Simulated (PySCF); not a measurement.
Electronic absorption of Cu(py)(OtBu)

Species: Cu(py)(OtBu), C₉H₁₄CuNO (singlet state).
SMILES: `CC(C)(C)[O][Cu]<-[n]1ccccc1`

Method used: PySCF, TDDFT CAM-B3LYP/def2-SVPD, vertical, gas phase, core orbitals frozen in the response. Isolated species at its PBE0-D3(BJ)/def2-SVP geometry, gas phase.

```tsv
state	E (eV)	ν̃ (cm⁻¹)	f	main configurations (H = HOMO, L = LUMO)
S1	3.38	27280	0.0009	H-1→L (83%), H-2→L (12%)
S2	3.56	28710	0.101	H→L (92%)
S3	4.22	34030	0.0006	H→L+1 (93%)
S4	4.27	34430	0.0001	H-1→L+1 (83%), H-2→L+1 (10%)
S5	4.31	34750	0.0004	H-2→L (72%), H-5→L (11%)
S6	4.61	37140	0.0091	H→L+2 (52%), H→L+4 (26%)
S7	4.69	37810	0.0018	H-3→L (95%)
S8	4.70	37900	0.0000	H-4→L (95%)
S9	4.98	40170	0.0085	H-1→L+2 (49%), H-1→L+4 (22%)
S10	5.12	41330	0.0003	H→L+3 (69%), H→L+6 (20%)
S11	5.19	41850	0.0003	H-5→L (71%)
S12	5.23	42170	0.0000	H-2→L+1 (84%)
S13	5.37	43300	0.032	H-6→L (46%), H-1→L+3 (15%)
S14	5.42	43740	0.021	H-1→L+3 (38%), H→L+5 (19%), H-6→L (14%)
S15	5.54	44650	0.046	H-7→L (54%), H→L+5 (17%), H-12→L+1 (9%)
```

Triplets (Tamm–Dancoff): T1 3.20 eV, H→L (81%), H-6→L (11%); T2 3.31 eV, H-1→L (79%), H-2→L (14%); T3 4.13 eV, H→L+1 (84%); T4 4.23 eV, H-2→L (70%), H-5→L (10%), H-1→L (9%).

The lowest singlet lies at 3.38 eV (367 nm, ultraviolet) and is very weak; its leading configuration is HOMO-1→LUMO (83%). The strongest level in the table is S2 at 3.56 eV (348 nm, f = 0.101). For S1 the Löwdin share of copper is 31% in HOMO-1 and at most 12% in LUMO; for S2 the Löwdin share of copper is 19% in HOMO and at most 12% in LUMO. Orbital energies (eV): HOMO-3 -8.87, HOMO-2 -8.22, HOMO-1 -7.01, HOMO -6.77, LUMO -1.09, LUMO+1 -0.47, LUMO+2 0.56. Of the 15 states listed, 4 reach f = 0.01 and 6 stay under 0.0005. Weighted by f, the mean energy of these states is 4.52 eV. No computed singlet lies in the visible range (380 to 750 nm); the lowest, at 367 nm, stands 0.12 eV above its violet end (3.26 eV); a Tamm–Dancoff triplet lies at 388 nm, without intensity as long as spin–orbit coupling is left out. The window holds the lowest 15 singlets.

Time and hardware: the TDDFT CAM-B3LYP/def2-SVPD run behind this (26 atoms in its input) needed 1.8 min on 2 threads of AMD EPYC 9R45, with a peak memory of 3.5 GiB. The host was shared with other jobs, which can slow a run.
